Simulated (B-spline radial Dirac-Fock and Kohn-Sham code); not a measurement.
Binding energies of Cf⁷⁶⁺

System: the Cf⁷⁶⁺ ion, [Ar] 3d4; nuclear rms radius 5.8435 fm (A = 251).

The run's input, task.json:

```json
{"items": [{
  "Z": 98,
  "q": 76,
  "cfg": [[1, 0, 2], [2, 0, 2], [2, 1, 6], [3, 0, 2], [3, 1, 6], [3, 2, 4]],
  "A": 251,
  "rrms": 5.8435,
  "do": ["binding"]
}]}
```

Run with: `python xray_run.py task.json out`

The computed values come from an atomic code on a B-spline grid: multi-electron Dirac-Fock with separately optimised hole states, Breit and Lamb-shift corrections added in first order. No correlation. Energies are counted from the vacuum level.

All terms are in eV, carry their sign (relaxation lowers the binding energy) and add up to the binding energy; ⟨r⟩ is the mean radius of the orbital in the initial state.

```csv
subshell,−ε (Koopmans),relaxation,Breit,QED,binding energy,⟨r⟩ (bohr)
1s,142284.3,-50.85,-599.41,-322.31,141311.7,0.012
2s,32349.9,-14.30,-77.59,-56.55,32201.4,0.051
2p1/2,31494.0,-18.76,-126.17,-6.69,31342.4,0.041
2p3/2,26160.6,-13.65,-62.62,-8.21,26076.1,0.052
3s,12343.7,-2.04,-18.60,-14.57,12308.4,0.128
3p1/2,11983.3,-2.64,-30.10,-2.39,11948.1,0.120
3p3/2,10599.7,-1.81,-14.76,-2.73,10580.4,0.137
3d,9988.5,-2.47,-9.75,0.19,9976.4,0.121
```

For the deepest level, K (1s), the Breit terms make up -0.424 % of the binding energy, QED -0.228 % and orbital relaxation -0.036 %.

Spin-orbit splittings: 2p 5266.3 eV, 3p 1367.7 eV.

Going to the tabulated ground configuration of the next ion removes an electron from M4,5 (3d), computed at 9976.4 eV. NIST lists 10140 ± 110 eV as the ionisation energy of this species (theoretical), +163.56 eV from the computed value. Where a p, d or f shell is open in either ion the computed value averages over both j values and all terms, while the table refers to the lowest levels; that difference holds spin-orbit splitting (largest in heavy or highly charged ions), term energies where several electrons share open shells, and correlation, and it can reach 10 % or more.
